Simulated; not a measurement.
Compare A (`OC1(S)C[SiH2]1`) with its isomer B (`[SiH3]O/C=C\S`).

Computed with an electronic-structure code on PBE0-D4/def2-TZVP structures; ΔE is electronic, products minus reactants. CBS: MP2 limit from def2 TZ/QZ plus the TZ coupled-cluster correction, frozen cores. DFT in def2-TZVPP. B3LYP here is the variant with VWN-RPA as its local correlation; programs differ in this. One conformer a species, not always the lowest.

Problem. Which isomer does CCSD(T)/CBS put lower? Give the gap. (An estimate is asked.)

Solution. Computed: B, by 141.3 kJ/mol.

Problem. Give E(B) − E(A) in kJ/mol with CCSD/def2-TZVPP, HF/def2-TZVPP, B2PLYP, CCSD(T)/def2-TZVPP, PBE0-D4, B3LYP, B3LYP-D4. (Estimate.)

Solution. The calculation gave: CCSD/def2-TZVPP -149.0, HF/def2-TZVPP -189.9, B2PLYP -154.3, CCSD(T)/def2-TZVPP -144.6, PBE0-D4 -124.0, B3LYP -159.5, B3LYP-D4 -154.6. None reverses the order clearly.

Largest T1 diagnostic: 0.013.

In def2-TZVPP, CCSD(T) changes the Hartree–Fock value by +45.3 kJ/mol (the triples alone add +4.4 kJ/mol) and MP2 changes it by +52.2 kJ/mol. The D4 term adds +4.9 kJ/mol with B3LYP and +2.2 kJ/mol with PBE0; it sums over pairs of atoms, weighted by their polarisabilities, and B3LYP, whose exchange is more repulsive, gets the larger term.

Wall-clock times of runs on species here (11 atoms): PBE0-D4/def2-TZVPP single point (2 runs), 3.7 to 3.9 s each; B3LYP-D4/def2-TZVPP single point (2 runs), 6 s each; CCSD(T)/def2-TZVPP single point (2 runs), 3 min each; PBE0-D4/def2-TZVP vibrational analysis, 3.1 min. They ran on 4 threads of Arm Neoverse V1 or Arm Neoverse V2. The hosts were shared, and the program was a development build.
